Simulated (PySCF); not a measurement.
Predicted microwave data (PBE0-D3(BJ)/def2-SVP geometry optimisation, gas phase in PySCF) for one isomer of C4H5F3:

* Rotational constants: A = 5550, B = 1220, C = 1178 MHz
* Dipole components: |μa| = 0.62 D, |μb| = 0.42 D, |μc| = 2.64 D
* Inertial defect: -76.19 u·Å²
* κ: -0.98

Task: Which structure is it? (One computed conformer of each.)
A. `[F:1]/[CH:2]=[CH:3]/[CH2:4][CH:5]([F:6])[F:7]` with C2–C3–C4–C5 -120°, C3–C4–C5–F6 -60°
B. 1,1,2-trifluoro-2-methylcyclopropane (`F[C@]1(CC1(F)F)C`)
C. `FC(F)(F)C1CC1`
D. `[CH3:1][CH2:2][C:3]([F:4])=[C:5]([F:6])[F:7]` with C1–C2–C3–F4 58°

Result: A. It is F/C=C/CC(F)F, a near-prolate asymmetric top, point group C1. The candidates at the same level (rigid rotor, commonest isotopes):

| SMILES | A (MHz) | B (MHz) | C (MHz) | μa (D) | μb (D) | μc (D) | Δ (u·Å²) | point group | rotor |
| --- | --- | --- | --- | --- | --- | --- | --- | --- | --- |
| F/C=C/CC(F)F | 5550 | 1220 | 1178 | 0.62 | 0.42 | 2.64 | -76.19 | C1 | near-prolate asymmetric top |
| CCC(F)=C(F)F | 4238 | 1843 | 1381 | 1.40 | 1.10 | 0.26 | -27.65 | C1 | asymmetric top |
| FC(F)(F)C1CC1 | 4466 | 2155 | 2029 | 2.21 | 0.00 | 0.70 | -98.63 | Cs | asymmetric top |
| C[C@]1(F)CC1(F)F | 3668 | 2546 | 1966 | 1.10 | 1.47 | 1.29 | -79.15 | C1 | asymmetric top |

`C[C@]1(F)CC1(F)F` has B 109 % too high; `FC(F)(F)C1CC1` has B 77 % too high; `CCC(F)=C(F)F` has B 51 % too high. No structure here is proved a minimum.

Time and hardware: 4 timed runs behind this (PBE0-D3(BJ)/def2-SVP geometry optimisation; inputs of 12 atoms) took 35 to 93 s of wall time each, on one thread of Arm Neoverse N1 or Arm Neoverse V1 (where recorded). Some hosts were shared with other jobs, which can slow a run.
